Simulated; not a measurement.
Ionisation ladder of erbium, from Er I to Er XXII. Each ion is in the ground configuration listed by NIST, and IE = E(next ion) - E(this ion). Method: non-relativistic Kohn-Sham, LDA (Slater exchange, Perdew-Wang correlation), spin-unpolarised, spherical densities, point nucleus; relativity is left out, which matters for an element this heavy; computed with a radial shooting solver on a logarithmic mesh with Libxc functionals.

Er I: configuration [Xe] 4f12 6s2; E (hartree) -12494.6897; IE, Delta-SCF (eV) 6.101; -e(HOMO) (eV) 3.673; HOMO 6s; <r> HOMO (bohr) 4.26; IE, NIST (eV) 6.108; kind exp.; error (eV) -0.006
Er II: configuration [Xe] 4f12 6s1; E (hartree) -12494.4655; IE, Delta-SCF (eV) 11.236; -e(HOMO) (eV) 8.634; HOMO 6s; <r> HOMO (bohr) 3.84; IE, NIST (eV) 11.92; kind semi-emp.; error (eV) -0.680
Er III: configuration [Xe] 4f12; E (hartree) -12494.0526; IE, Delta-SCF (eV) 30.742; -e(HOMO) (eV) 21.403; HOMO 4f; <r> HOMO (bohr) 0.779; IE, NIST (eV) 22.70; kind semi-emp.; error (eV) +8.042
Er IV: configuration [Xe] 4f11; E (hartree) -12492.9228; IE, Delta-SCF (eV) 51.185; -e(HOMO) (eV) 40.546; HOMO 4f; <r> HOMO (bohr) 0.736; IE, NIST (eV) 42.42; kind semi-emp.; error (eV) +8.765
Er V: configuration [Xe] 4f10; E (hartree) -12491.0418; IE, Delta-SCF (eV) 77.537; -e(HOMO) (eV) 62.209; HOMO 4f; <r> HOMO (bohr) 0.702
Er VI: configuration [Kr] 4d10 4f10 5s2 5p5; E (hartree) -12488.1923; IE, Delta-SCF (eV) 93.016; -e(HOMO) (eV) 79.241; HOMO 4f; <r> HOMO (bohr) 0.695; IE, NIST (eV) 96; kind theory; error (eV) -2.984
Er VII: configuration [Kr] 4d10 4f10 5s2 5p4; E (hartree) -12484.7741; IE, Delta-SCF (eV) 109.00; -e(HOMO) (eV) 97.012; HOMO 4f; <r> HOMO (bohr) 0.688; IE, NIST (eV) 114; kind theory; error (eV) -5.0
Er VIII: configuration [Kr] 4d10 4f10 5s2 5p3; E (hartree) -12480.7683; IE, Delta-SCF (eV) 125.45; -e(HOMO) (eV) 115.47; HOMO 4f; <r> HOMO (bohr) 0.681; IE, NIST (eV) 131; kind theory; error (eV) -5.6
Er IX: configuration [Kr] 4d10 4f10 5s2 5p2; E (hartree) -12476.1582; IE, Delta-SCF (eV) 142.30; -e(HOMO) (eV) 133.81; HOMO 5p; <r> HOMO (bohr) 1.30; IE, NIST (eV) 158; kind theory; error (eV) -15.7
Er X: configuration [Kr] 4d10 4f10 5s2 5p1; E (hartree) -12470.9286; IE, Delta-SCF (eV) 159.52; -e(HOMO) (eV) 150.86; HOMO 5p; <r> HOMO (bohr) 1.28; IE, NIST (eV) 177; kind theory; error (eV) -17.5
Er XI: configuration [Kr] 4d10 4f10 5s2; E (hartree) -12465.0664; IE, Delta-SCF (eV) 189.20; -e(HOMO) (eV) 174.62; HOMO 4f; <r> HOMO (bohr) 0.660; IE, NIST (eV) 201; kind theory; error (eV) -11.8
Er XII: configuration [Kr] 4d10 4f9 5s2; E (hartree) -12458.1135; IE, Delta-SCF (eV) 219.43; -e(HOMO) (eV) 204.05; HOMO 4f; <r> HOMO (bohr) 0.639; IE, NIST (eV) 235; kind theory; error (eV) -15.6
Er XIII: configuration [Kr] 4d10 4f8 5s2; E (hartree) -12450.0496; IE, Delta-SCF (eV) 251.21; -e(HOMO) (eV) 235.07; HOMO 4f; <r> HOMO (bohr) 0.620; IE, NIST (eV) 268; kind theory; error (eV) -16.8
Er XIV: configuration [Kr] 4d10 4f7 5s2; E (hartree) -12440.8177; IE, Delta-SCF (eV) 269.59; -e(HOMO) (eV) 259.56; HOMO 5s; <r> HOMO (bohr) 1.11; IE, NIST (eV) 290; kind theory; error (eV) -20.4
Er XV: configuration [Kr] 4d10 4f7 5s1; E (hartree) -12430.9104; IE, Delta-SCF (eV) 289.64; -e(HOMO) (eV) 279.63; HOMO 5s; <r> HOMO (bohr) 1.09; IE, NIST (eV) 311; kind theory; error (eV) -21.4
Er XVI: configuration [Kr] 4d10 4f7; E (hartree) -12420.2663; IE, Delta-SCF (eV) 333.57; -e(HOMO) (eV) 315.99; HOMO 4f; <r> HOMO (bohr) 0.593; IE, NIST (eV) 345; kind theory; error (eV) -11.4
Er XVII: configuration [Kr] 4d10 4f6; E (hartree) -12408.0080; IE, Delta-SCF (eV) 369.61; -e(HOMO) (eV) 351.37; HOMO 4f; <r> HOMO (bohr) 0.578; IE, NIST (eV) 381; kind theory; error (eV) -11.4
Er XVIII: configuration [Kr] 4d10 4f5; E (hartree) -12394.4249; IE, Delta-SCF (eV) 406.98; -e(HOMO) (eV) 388.08; HOMO 4f; <r> HOMO (bohr) 0.565; IE, NIST (eV) 415; kind theory; error (eV) -8.0
Er XIX: configuration [Kr] 4d10 4f4; E (hartree) -12379.4688; IE, Delta-SCF (eV) 445.61; -e(HOMO) (eV) 426.09; HOMO 4f; <r> HOMO (bohr) 0.553; IE, NIST (eV) 450; kind theory; error (eV) -4.4
Er XX: configuration [Kr] 4d10 4f3; E (hartree) -12363.0928; IE, Delta-SCF (eV) 485.49; -e(HOMO) (eV) 465.35; HOMO 4f; <r> HOMO (bohr) 0.541; IE, NIST (eV) 486; kind theory; error (eV) -0.5
Er XXI: configuration [Kr] 4d10 4f2; E (hartree) -12345.2514; IE, Delta-SCF (eV) 526.57; -e(HOMO) (eV) 505.83; HOMO 4f; <r> HOMO (bohr) 0.530; IE, NIST (eV) 520; kind theory; error (eV) +6.6
Er XXII: configuration [Kr] 4d10 4f1; E (hartree) -12325.9004; IE, Delta-SCF (eV) 568.83; -e(HOMO) (eV) 547.50; HOMO 4f; <r> HOMO (bohr) 0.520; IE, NIST (eV) 555; kind theory; error (eV) +13.8

Reference values: NIST Atomic Spectra Database (exp. = measured, semi-emp. = semi-empirical, theory = theoretical value adopted there). Errors are taken from the NIST values before rounding. The ionisation energy per charge of the ion left behind rises most, in proportion, at Er III ([Xe] 4f12), from 5.618 to 10.247 eV. Against the entries that are not theoretical the mean signed error is +12.6 % and the largest +35.4 %. Relativity is left out here, which matters for elements this heavy. Spin polarisation and multiplet splitting are left out, so open shells lie too high by an amount that depends on their filling.

Beside tabulated values, note that spin-unpolarised runs miss the spin-polarisation part of the exchange energy of open shells. No tabulated value is given for the 4+ ions of Nd, Pm and Eu to Yb, where it belongs to another shell than the one emptied here.

Timing: 23 timed runs behind this took 0.08 to 0.15 s of wall time each (median 0.11 s), on one thread (processor not recorded).
